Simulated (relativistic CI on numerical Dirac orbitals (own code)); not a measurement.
# Inner-shell lines of Cd XXIX

Method of calculation: Dirac-Coulomb-Breit CI, KLI orbitals optimised for each configuration, model QED (radiative potential, 1s self-energy scaled to tabulated hydrogen-like ionisation energies), valence Slater integrals scaled by 0.9 (own radial code, finite nucleus).

CI space (outside the closed core 1s2 2s2 3s2 3p6): 2p⁶3d², 2p⁵3d³, 2p⁵3d²4s, 2p⁵3d²4d. Levels of other configurations are missing.

The table holds the strongest lines. The upper levels have an inner-shell vacancy. Auger decay, open to those above the ionisation limit, is not computed, and radiative decays to configurations outside the model are missing too. Absolute energies can be off by a few tenths of a per cent, and at this charge the scaling can make term splittings too narrow, so close lines can change order. LS names give the leading component, which can be well under half, for lower levels too. Brackets number the levels in order of energy.

```tsv
λ (Å)	Upper	Lower	A (s⁻¹)	gA (s⁻¹)
3.77771	2p⁵3d³ ³F°4 [46]	2p⁶3d² ³F3 [2]	8.73e+13	7.85e+14
3.77099	2p⁵3d³ ¹H°5 [63]	2p⁶3d² ³F4 [4]	1.02e+14	1.12e+15
3.77077	2p⁵3d³ ³G°3 [43]	2p⁶3d² ³F2 [1]	1.14e+14	8.00e+14
3.76942	2p⁵3d³ ³F°4 [65]	2p⁶3d² ³F4 [4]	2.07e+14	1.87e+15
3.76863	2p⁵3d³ ³F°2 [48]	2p⁶3d² ³F2 [1]	2.09e+14	1.05e+15
3.76743	2p⁵3d³ ³D°3 [78]	2p⁶3d² ³P2 [8]	1.16e+14	8.13e+14
3.76705	2p⁵3d³ ³G°3 [52]	2p⁶3d² ³F2 [1]	1.03e+14	7.21e+14
3.76648	2p⁵3d³ ¹G°4 [76]	2p⁶3d² ¹G4 [7]	3.33e+14	3.00e+15
3.76474	2p⁵3d³ ³D°2 [70]	2p⁶3d² ¹D2 [5]	2.10e+14	1.05e+15
3.76217	2p⁵3d³ ¹P°1 [79]	2p⁶3d² ³P2 [8]	2.68e+14	8.05e+14
3.76187	2p⁵3d³ ³F°3 [67]	2p⁶3d² ³F3 [2]	1.47e+14	1.03e+15
3.76118	2p⁵3d³ ³D°3 [72]	2p⁶3d² ³F4 [4]	2.52e+14	1.76e+15
3.75816	2p⁵3d³ ¹F°3 [80]	2p⁶3d² ¹G4 [7]	2.56e+14	1.79e+15
3.57848	2p⁵3d³ ⁵D°4 [96]	2p⁶3d² ³F4 [4]	9.08e+13	8.17e+14
3.5755	2p⁵3d³ ³G°5 [110]	2p⁶3d² ¹G4 [7]	1.07e+14	1.18e+15
3.57404	2p⁵3d³ ³G°4 [113]	2p⁶3d² ¹G4 [7]	1.56e+14	1.41e+15
3.57343	2p⁵3d³ ⁵D°2 [95]	2p⁶3d² ³F3 [2]	1.45e+14	7.27e+14
3.57327	2p⁵3d³ ¹G°4 [101]	2p⁶3d² ³F4 [4]	8.70e+13	7.83e+14
3.57285	2p⁵3d³ ³D°3 [102]	2p⁶3d² ³F4 [4]	1.68e+14	1.18e+15
3.56822	2p⁵3d³ ³D°3 [115]	2p⁶3d² ¹G4 [7]	1.02e+14	7.13e+14
```

The calculation behind this took 1.1 s on one thread (processor not recorded).
